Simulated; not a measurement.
The numbers below are computed, except where a source is named.
Db8+, 97 electrons, occupied as [Xe] 4f14 5d10 5f12 6s1 6p6 (not the ground configuration).

Code: a radial shooting solver on a logarithmic mesh with Libxc functionals. Model: scalar-relativistic Kohn-Sham, PBE, spin-polarised, spherical densities, finite nucleus; open shells are filled with parallel spins first (spin-orbit coupling, left out, can overturn this in heavy ions); Fermi nuclear charge, rms radius 5.96 fm (estimated from 0.836 A^(1/3) + 0.57 fm).

Energy parts (eV):
part                       energy
total                 -1072937.32
kinetic                1350508.02
electron-nucleus      -2785621.61
Hartree                 378468.45
exchange-correlation    -16292.18

Orbitals (lengths in bohr, moments of r in powers of bohr; <r^-3> diverges for s and p1/2; r(90%) holds 90 % of the orbital's charge):
orbital,occ.,eigenvalue (eV),<r>,r(90%),<r^4>,<r^-3>
1s up,1,-161751.3,0.01105,0.0208,9.317e-08,-
1s down,1,-161751.2,0.01105,0.0208,9.317e-08,-
2s up,1,-32022.02,0.04635,0.0730,0.00001185,-
2s down,1,-32021.93,0.04635,0.0730,0.00001185,-
2p up,3,-25125.67,0.04520,0.0743,0.00001275,85360
2p down,3,-25125.58,0.04520,0.0743,0.00001275,85360
3s up,1,-8507.682,0.1202,0.177,0.0004179,-
3s down,1,-8507.195,0.1202,0.177,0.0004178,-
3p up,3,-6647.313,0.1279,0.192,0.0005655,21840
3p down,3,-6646.789,0.1279,0.192,0.0005655,21840
3d up,5,-5356.716,0.1173,0.181,0.0004478,2102
3d down,5,-5356.283,0.1173,0.181,0.0004477,2102
4s up,1,-2421.574,0.2572,0.367,0.007939,-
4s down,1,-2421.206,0.2572,0.367,0.007938,-
4p up,3,-1817.453,0.2835,0.408,0.01203,6151
4p down,3,-1817.122,0.2835,0.408,0.01203,6151
4d up,5,-1325.521,0.2926,0.431,0.01467,552.9
4d down,5,-1325.148,0.2926,0.431,0.01466,553.0
4f up,7,-844.6867,0.2804,0.428,0.01410,128.9
4f down,7,-844.1677,0.2804,0.428,0.01408,128.9
5s up,1,-672.5757,0.5150,0.724,0.1220,-
5s down,1,-671.2319,0.5146,0.724,0.1217,-
5p up,3,-475.3662,0.5878,0.833,0.2119,1665
5p down,3,-473.7233,0.5873,0.832,0.2111,1669
5d up,5,-301.6339,0.6690,0.966,0.3781,129.4
5d down,5,-299.7251,0.6682,0.965,0.3766,129.8
6s up,1,-196.3451,1.063,1.49,2.181,-
6s down,0,-194.2091,1.066,1.50,2.210,-
6p up,3,-142.8867,1.274,1.79,4.539,346.0
6p down,3,-141.2484,1.281,1.80,4.642,339.7
5f up,7,-140.4690,0.8366,1.27,1.105,20.13
5f down,5,-138.3688,0.8373,1.27,1.118,20.18

The highest occupied level is 5f down at -138.37 eV. The configuration is held as typed, so some empty levels lie below it. The density falls to 0.001 e/bohr^3 at r = 2.66 bohr.

Timing: the run behind this took 0.25 s (wall time) on one thread (processor not recorded).
